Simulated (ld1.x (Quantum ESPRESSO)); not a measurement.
## Building the PAW potential for Sn (Z = 50) (LDA (PZ), scalar-relativistic).

ld1.x (Quantum ESPRESSO) 7.5 was run on this input:

```
&input
   title='Sn', zed=50., rel=1, dft='PZ', iswitch=3,
   config='[Kr] 4d10 5s2 5p2',
   nld=3, rlderiv=3.05, eminld=-4.0, emaxld=5.0, deld=0.02
 /
 &inputp
   pseudotype=3, lpaw=.true., tm=.true., lloc=-1, rcloc=2.50,
   nlcc=.true., new_core_ps=.true.,
   which_augfun='BESSEL', rmatch_augfun=0.85,
   file_pseudopw='Sn.UPF', file_wfcaegen='ae.wfc', file_wfcncgen='nc.wfc', file_beta='beta', file_chi='chi', file_wfcusgen='us.wfc'
 /
6
5S  1  0   2.00   0.00  1.10  1.55  0.0
5S  1  0   0.00   0.05  1.10  1.55  0.0
5P  2  1   2.00   0.00  2.50  2.80  0.0
5P  2  1   0.00   1.95  2.50  2.80  0.0
4D  3  2  10.00   0.00  1.30  1.50  0.0
4D  3  2   0.00   0.85  1.30  1.50  0.0
 &test
   configts(1)='4d10 5s2 5p2'
 /
```

Command:

```bash
ld1.x < Sn.in > Sn.out
```

The program printed (shortened: banner, matrices, multipoles, cross overlaps and the repeated all-electron block are left out):

```
[... start of the log left out ...]
       Zero norm: self consistency problem; state:  2 (l=  0, j=0.0)
       Zero norm: self consistency problem; state:  2 (l=  0, j=0.0)
       Zero norm: self consistency problem; state:  2 (l=  0, j=0.0)
       Zero norm: self consistency problem; state:  2 (l=  0, j=0.0)
       Zero norm: self consistency problem; state:  2 (l=  0, j=0.0)
       Zero norm: self consistency problem; state:  2 (l=  0, j=0.0)
       Zero norm: self consistency problem; state:  2 (l=  0, j=0.0)
       Zero norm: self consistency problem; state:  2 (l=  0, j=0.0)
       Zero norm: self consistency problem; state:  2 (l=  0, j=0.0)
       Zero norm: self consistency problem; state:  2 (l=  0, j=0.0)
       Zero norm: self consistency problem; state:  2 (l=  0, j=0.0)
       Zero norm: self consistency problem; state:  2 (l=  0, j=0.0)
       Zero norm: self consistency problem; state:  2 (l=  0, j=0.0)
       Zero norm: self consistency problem; state:  2 (l=  0, j=0.0)
       Zero norm: self consistency problem; state:  2 (l=  0, j=0.0)
       Zero norm: self consistency problem; state:  2 (l=  0, j=0.0)
       Zero norm: self consistency problem; state:  2 (l=  0, j=0.0)
       Zero norm: self consistency problem; state:  2 (l=  0, j=0.0)
       Zero norm: self consistency problem; state:  2 (l=  0, j=0.0)
       Zero norm: self consistency problem; state:  2 (l=  0, j=0.0)
       Zero norm: self consistency problem; state:  2 (l=  0, j=0.0)
       Zero norm: self consistency problem; state:  2 (l=  0, j=0.0)
       Zero norm: self consistency problem; state:  2 (l=  0, j=0.0)
       Zero norm: self consistency problem; state:  2 (l=  0, j=0.0)
       Zero norm: self consistency problem; state:  2 (l=  0, j=0.0)
       Zero norm: self consistency problem; state:  2 (l=  0, j=0.0)
       Zero norm: self consistency problem; state:  2 (l=  0, j=0.0)
       Zero norm: self consistency problem; state:  2 (l=  0, j=0.0)
       Zero norm: self consistency problem; state:  2 (l=  0, j=0.0)

 %%%%%%%%%%%%%%%%%%%%%%%%%%%%%%%%%%%%%%%%%%%%%%%%%%%%%%%%%%%%%%%%%%%%%%%%%%%%%%
     Error in routine run_pseudo (1):
     Errors in PS-KS equation
 %%%%%%%%%%%%%%%%%%%%%%%%%%%%%%%%%%%%%%%%%%%%%%%%%%%%%%%%%%%%%%%%%%%%%%%%%%%%%%

     stopping ...
```

The run stopped because the pseudo-atom solver did not find the valence states with the expected number of nodes, which is the usual sign of a ghost state.

The run took about 1.2 s on one core of a shared server CPU.
